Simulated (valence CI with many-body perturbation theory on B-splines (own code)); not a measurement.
## Forbidden lines of Lv⁴⁴⁺

Computed by valence CI with perturbative core correlation (CI+MBPT): four valence electrons over a frozen Dirac-Fock core [Xe] 4f14, a basis of 9 s, 9 p, 10 d, 8 f, 5 g, 3 h, 1 i functions for each j, with the one-electron correlation potential Σ1 (screened to all orders), the two-electron term Σ2, the three-electron term Σ3, Breit, model QED; selected single and double excitations, second order for the rest (own B-spline code, finite nucleus).

No measured spectrum was set against this ion. As an estimate, large intervals hold to a few tenths of a per cent, small ones and those within an open d or f shell to about a per cent. The list stops below the first excitations out of the core. Only levels of the ground parity were solved; by the run's estimate the other parity begins above the list, which can be wrong where configurations are misplaced. The start configuration was taken from a lighter ion of the sequence.

Lines 1 to 42 of 42 in falling wavelength, among levels below 1154000 cm⁻¹, chosen from the decays that carry over 1 % of a level's rate. Wavelengths and rates use the calculated energies. Electric multipoles are in the length gauge, E1 and E2 with the static RPA response of the core. Weak lines are less certain than strong ones. Lines between different terms over intervals too small for the method are left out, as are lines whose strength nearly cancels. The highest levels of a list are the least certain. Branching is blank where the lifetime is uncertain.

Levels are named by their leading jj configuration (3d3/2^4 stands for four electrons in 3d with j = 3/2), which in mixed levels can hold well under half, so a name can repeat and another be missing. Letters in brackets count levels of one name in rising energy.

```csv
λ vac (Å),Upper,Lower,Type,A (s⁻¹),Branch %
12570,(5d3/2^3 5d5/2) J=3,(5d3/2^3 5d5/2) J=2,M1,4.36e+00,
6011,(5d3/2^3 5d5/2) J=3,(5d3/2^3 5d5/2) J=4,M1,3.01e+01,
2213,(5d3/2^3 5d5/2) J=2,(5d3/2^3 5d5/2) J=1,M1,9.16e+02,13.2
2017,(5d3/2^2 5d5/2^2) J=2 [d],(5d3/2^2 5d5/2^2) J=2 [c],M1,8.76e+02,1.3
803.8,(5d3/2^2 5d5/2^2) J=2 [d],(5d3/2^2 5d5/2^2) J=3 [a],M1,1.03e+03,1.5
678.4,(5d3/2^2 5d5/2^2) J=0 [b],(5d3/2^2 5d5/2^2) J=1,M1,1.21e+04,4.7
289.0,(5d3/2^2 5d5/2^2) J=2 [a],(5d3/2^3 5d5/2) J=3,M1,4.11e+04,2.1
282.5,(5d3/2^2 5d5/2^2) J=2 [a],(5d3/2^3 5d5/2) J=2,M1,3.12e+05,15.7
278.5,(5d3/2^2 5d5/2^2) J=4 [a],(5d3/2^3 5d5/2) J=3,M1,1.25e+05,10.2
276.1,(5d3/2^2 5d5/2^2) J=3 [a],(5d3/2^3 5d5/2) J=3,M1,7.10e+05,58.1
270.2,(5d3/2^2 5d5/2^2) J=3 [a],(5d3/2^3 5d5/2) J=2,M1,5.00e+05,40.9
266.2,(5d3/2^2 5d5/2^2) J=4 [a],(5d3/2^3 5d5/2) J=4,M1,1.10e+06,89.6
265.9,(5d3/2^3 5d5/2) J=1,(5d3/2^4) J=0,M1,1.22e+06,100.0
255.5,(5d3/2^2 5d5/2^2) J=5,(5d3/2^3 5d5/2) J=4,M1,5.84e+05,99.7
253.8,(5d3/2^2 5d5/2^2) J=3 [b],(5d3/2^3 5d5/2) J=3,M1,1.77e+05,23.8
253.0,(5d3/2^2 5d5/2^2) J=1,(5d3/2^3 5d5/2) J=2,M1,1.07e+06,99.1
250.5,(5d3/2^2 5d5/2^2) J=2 [a],(5d3/2^3 5d5/2) J=1,M1,1.64e+06,82.1
250.0,(5d3/2^2 5d5/2^2) J=4 [b],(5d3/2^3 5d5/2) J=3,M1,2.31e+05,95.8
249.1,(5d3/2^2 5d5/2^2) J=0 [a],(5d3/2^3 5d5/2) J=1,M1,2.58e+06,100.0
248.7,(5d3/2^2 5d5/2^2) J=3 [b],(5d3/2^3 5d5/2) J=2,M1,1.83e+04,2.5
248.6,(5d3/2^2 5d5/2^2) J=6,(5d3/2^3 5d5/2) J=4,E2,1.48e+03,
248.4,(5d3/2^2 5d5/2^2) J=2 [b],(5d3/2^3 5d5/2) J=3,M1,8.12e+03,2.2
245.2,(5d3/2^2 5d5/2^2) J=4 [b],(5d3/2^3 5d5/2) J=2,E2,3.36e+03,1.4
243.6,(5d3/2^2 5d5/2^2) J=2 [b],(5d3/2^3 5d5/2) J=2,M1,3.19e+05,85.5
243.6,(5d3/2^2 5d5/2^2) J=2 [b],(5d3/2^3 5d5/2) J=2,E2,4.87e+03,1.3
243.5,(5d3/2^2 5d5/2^2) J=3 [b],(5d3/2^3 5d5/2) J=4,M1,5.44e+05,73.0
240.0,(5d3/2^2 5d5/2^2) J=4 [b],(5d3/2^3 5d5/2) J=4,M1,3.86e+03,1.6
238.5,(5d3/2^2 5d5/2^2) J=2 [b],(5d3/2^3 5d5/2) J=4,E2,4.22e+03,1.1
237.4,(5d3/2^3 5d5/2) J=2,(5d3/2^4) J=0,E2,6.05e+03,86.9
228.8,(5d3/2^2 5d5/2^2) J=2 [c],(5d3/2^3 5d5/2) J=3,M1,8.65e+05,73.5
224.7,(5d3/2^2 5d5/2^2) J=2 [c],(5d3/2^3 5d5/2) J=2,M1,2.97e+05,25.2
222.0,(5d3/2^2 5d5/2^2) J=4 [c],(5d3/2^3 5d5/2) J=3,M1,3.14e+05,96.7
219.4,(5d3/2^2 5d5/2^2) J=2 [b],(5d3/2^3 5d5/2) J=1,M1,3.22e+04,8.6
214.1,(5d3/2^2 5d5/2^2) J=4 [c],(5d3/2^3 5d5/2) J=4,E2,3.47e+03,1.1
205.5,(5d3/2^2 5d5/2^2) J=2 [d],(5d3/2^3 5d5/2) J=3,M1,1.58e+04,23.5
205.5,(5d3/2^2 5d5/2^2) J=2 [d],(5d3/2^3 5d5/2) J=3,E2,8.60e+03,12.8
202.2,(5d3/2^2 5d5/2^2) J=2 [d],(5d3/2^3 5d5/2) J=2,M1,3.10e+04,46.0
202.2,(5d3/2^2 5d5/2^2) J=2 [d],(5d3/2^3 5d5/2) J=2,E2,2.96e+03,4.4
185.3,(5d3/2^2 5d5/2^2) J=2 [d],(5d3/2^3 5d5/2) J=1,M1,2.24e+03,3.3
184.3,(5d3/2^2 5d5/2^2) J=0 [b],(5d3/2^3 5d5/2) J=2,E2,2.19e+04,8.4
170.1,(5d3/2^2 5d5/2^2) J=0 [b],(5d3/2^3 5d5/2) J=1,M1,2.26e+05,86.9
109.2,(5d3/2^2 5d5/2^2) J=2 [d],(5d3/2^4) J=0,E2,2.91e+03,4.3
```

Cost: the run behind this needed 2.3 min of wall time on one thread of Arm Neoverse V1. The host was shared with other jobs, which can slow a run.
